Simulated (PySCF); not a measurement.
Simulated absorption spectrum

Compound: C₅H₄ClN.
SMILES with atom numbers: `[Cl:1][c:2]1[cH:3][cH:4][cH:5][n:6][cH:7]1` (hydrogens: H8 on C3; H9 on C4; H10 on C5; H11 on C7)

The calculation used TDDFT CAM-B3LYP/def2-SVPD, vertical, gas phase, core orbitals frozen in the response (PySCF). Isolated species at its GFN2-xTB geometry, gas phase.

Each state is given a Gaussian of 0.5 eV full width at half maximum, with ε(max) = 2.175×10⁸ f / Δν̃ (Δν̃ the width in cm⁻¹). The width is an assumption, not a result. The curve ends short of the highest state used, and states not computed would add to its high-energy end.

```csv
λ (nm),ε (L mol⁻¹ cm⁻¹)
182.0,6845
186.6,1628
191.3,2019
196.0,4600
200.6,6484
205.3,5814
209.9,3636
214.6,2009
219.2,1756
223.9,2289
228.5,2710
233.2,2565
237.8,1979
242.5,1291
247.1,767
251.8,427
256.4,234
261.1,121
265.8,59
270.4,27
275.1,11
279.7,4
284.4,1
289.0,0
```

Problem. Locate the maxima and give the states behind the curve.

Solution. 230 nm (5.40 eV), ε about 2700, made up of S3 (97%); 202 nm (6.15 eV), ε about 6600, made up of S4 (100%) (ε in L mol⁻¹ cm⁻¹; maxima over ε = 5, shares over 10%). At its high-energy end, 6.81 eV, the curve is still rising (ε about 6700, from S6 and S7). The states used: S1 5.04 eV (f 0.0046); S2 5.39 eV (f 0.0000); S3 5.40 eV (f 0.049); S4 6.15 eV (f 0.122); S5 6.81 eV (f 0.0000); S6 7.16 eV (f 0.300); S7 7.26 eV (f 0.427); S8 7.41 eV (f 0.011).

Problem. Coming from long wavelengths, where does ε first pass 100 L mol⁻¹ cm⁻¹?

Solution. At about 262 nm (4.73 eV), 0.31 eV below S1.

Problem. On this curve, what absorbance would a 10⁻⁴ mol/L sample give at 248 nm over a 1 cm path?

Solution. 248 nm is 4.999 eV, where ε is about 690 L mol⁻¹ cm⁻¹, so A = ε c l ≈ 0.069 (Beer–Lambert, with the gas-phase spectrum and the assumed width).

Problem. What would ε be at 6.15 eV, the highest of these maxima, with half the width (0.25 eV)?

Solution. About 13100 L mol⁻¹ cm⁻¹ against 6570, a factor of about 2.00; a lone state at its own centre would give exactly 2.

Cost: the TDDFT CAM-B3LYP/def2-SVPD run behind this (11 atoms in its input) needed 17 s of wall time on one thread (processor not recorded).
